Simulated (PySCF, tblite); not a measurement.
Isomers of C7H11PS, one GFN2-xTB conformer each. Single-point energies are computed at PBE0/pcSseg-1 (PySCF, gas phase, no added dispersion term), electronic only.

Problem. Rank them by PBE0/pcSseg-1 energy, lowest first (kJ/mol).
A. `[CH3:1][C:2]1=[CH:3][P@:4]1(=[S:5])[CH:6]1[CH2:7][CH2:8][CH2:9]1` with C3–P4–C6–C7 -149°, C2–C3–P4–S5 -107°, P4–C6–C7–C8 101°, C6–C7–C8–C9 15°, C7–C8–C9–C6 -15°
B. `[CH2:1]=[CH:2][C:3]1=[CH:4][CH2:5][P@@:6]([CH3:7])(=[S:8])[CH2:9]1` with C1–C2–C3–C4 -175°, C3–C4–C5–P6 17°, C4–C5–P6–C7 83°, C5–P6–C9–C3 22°, C2–C3–C9–P6 164°
C. `[CH3:1][c:2]1[cH:3][p:4][c:5]([CH:6]([CH3:7])[CH3:8])[s:9]1` with P4–C5–C6–C7 118°

Solution. B (0.0), C (17.7), A (200.1).

As drawn, the highest has a three-membered ring and a four-membered ring, which the lowest lacks. GFN2-xTB itself gives, in the same order: 0.0, 12.6, 171.1. Both levels put the same isomer lowest; measured from each level's own lowest isomer, the values differ by up to 29.0 kJ/mol (CC1=C[P@]1(=S)C1CCC1: 171.1 against 200.1).

Problem. Which frontier levels, dipoles and rotational constants go with these structures?

Solution. 
```json
{"SMILES": "C=CC1=CC[P@@](C)(=S)C1", "HOMO (eV, PBE0/pcSseg-1)": "-6.42", "LUMO (eV)": "-1.20", "dipole (D)": "4.74", "A, B, C (MHz)": "2330, 701.7, 659.0"}
{"SMILES": "Cc1cpc(C(C)C)s1", "HOMO (eV, PBE0/pcSseg-1)": "-6.44", "LUMO (eV)": "-1.11", "dipole (D)": "1.47", "A, B, C (MHz)": "2004, 881.5, 707.4"}
{"SMILES": "CC1=C[P@]1(=S)C1CCC1", "HOMO (eV, PBE0/pcSseg-1)": "-6.23", "LUMO (eV)": "-0.57", "dipole (D)": "5.00", "A, B, C (MHz)": "1369, 1134, 765.9"}
```

Problem. What happens when harmonic zero-point energies from GFN2-xTB frequencies are added?

Solution. 
```tsv
SMILES	ZPE (kJ/mol)	electronic (kJ/mol)	with ZPE (kJ/mol)
C=CC1=CC[P@@](C)(=S)C1	412.4	0.0	0.0
Cc1cpc(C(C)C)s1	421.3	17.7	26.6
CC1=C[P@]1(=S)C1CCC1	418.6	200.1	206.3
```

The zero-point energies span 8.9 kJ/mol. The order is unchanged.

Problem. As an exercise, what shares would exp(−E/RT) give at 1000 K from these electronic energies alone (no entropy, no degeneracies)?

Solution. RT = 8.314 kJ/mol: C=CC1=CC[P@@](C)(=S)C1 89.4 %, Cc1cpc(C(C)C)s1 10.6 %, CC1=C[P@]1(=S)C1CCC1 under 0.1 %.

Wall time of the runs with 20 atoms in the input, where recorded: PBE0/pcSseg-1 NMR shielding in PySCF (3 runs), 46 s to 2.2 min each. They ran on one thread of Arm Neoverse V1 or Intel Xeon Platinum 8488C (where recorded). Some hosts were shared with other jobs.
